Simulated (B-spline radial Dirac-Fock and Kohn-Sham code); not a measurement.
**Auger decay of the M1 hole in No⁶⁺**

System: the No⁶⁺ ion, [Rn] 5f10.

Input file task.json (cfg lists n, l and occupation; rrms is the nuclear radius in fm):

```json
{"items": [{
  "Z": 102,
  "q": 6,
  "cfg": [[1, 0, 2], [2, 0, 2], [2, 1, 6], [3, 0, 2], [3, 1, 6], [3, 2, 10], [4, 0, 2], [4, 1, 6], [4, 2, 10], [4, 3, 14], [5, 0, 2], [5, 1, 6], [5, 2, 10], [5, 3, 10], [6, 0, 2], [6, 1, 6]],
  "A": 259,
  "rrms": 5.8989,
  "do": ["binding", "quiet", "decay"],
  "holes": ["K", "L1", "L2", "L3", "M1", "M2", "M3", "M4", "M5", "N1", "N2", "N3", "N4", "N5", "N6", "N7"]
}]}
```

Run with: `python xray_run.py task.json out`

Method: one-electron (LDA, Dirac) transition rates at Dirac-Fock energies. Computed with a B-spline atomic structure program. Kinetic energies are configuration averages from the vacuum level; the two-hole energies are estimated from single-hole states.

```
transition  kinetic energy (eV)  width (meV)  share (%)
   M1-M2O3                17.56          416        2.1
   M1-M2O4                151.3          249        1.2
   M1-M2O5                168.6          311        1.5
   M1-M3N3                340.9          534        2.7
   M1-M4N1                383.8          562        2.8
   M1-M5N1                669.7          747        3.7
   M1-M3N5                738.7          555        2.8
   M1-M4N3               1019.8          256        1.3
   M1-M3N6               1164.9         4290       21.4
   M1-M3N7               1186.9         5040       25.1
   M1-M5N3               1306.1          276        1.4
   M1-M3O1               1342.1          232        1.2
   M1-M4N4               1344.8          182        0.9
   M1-M4N5               1418.3          203        1.0
   M1-M3O2               1431.2          251        1.2
   M1-M5N4               1628.3          241        1.2
   M1-M5N5               1705.7          311        1.6
   M1-M3O6               1846.7          333        1.7
   M1-M4N6               1848.6          211        1.0
   M1-M3O7               1849.8          382        1.9
   M1-M4N7               1867.1          209        1.0
   M1-M5N6               2131.4          271        1.4
   M1-M5N7               2154.6          381        1.9
   M1-N1N5               4356.9          217        1.1
```

Coster-Kronig rates are the weakest part of this model and often come out 1.5 to 2.5 times too large. The listed channels hold 83 % of the non-radiative rate. Summed by principal shells, of 20.1 eV in all: MMN 72.5 %, MMO 15.8 %, MNN 6.8 %, MNO 2.3 %, MMP 2.1 %, MNP 0.2 %.
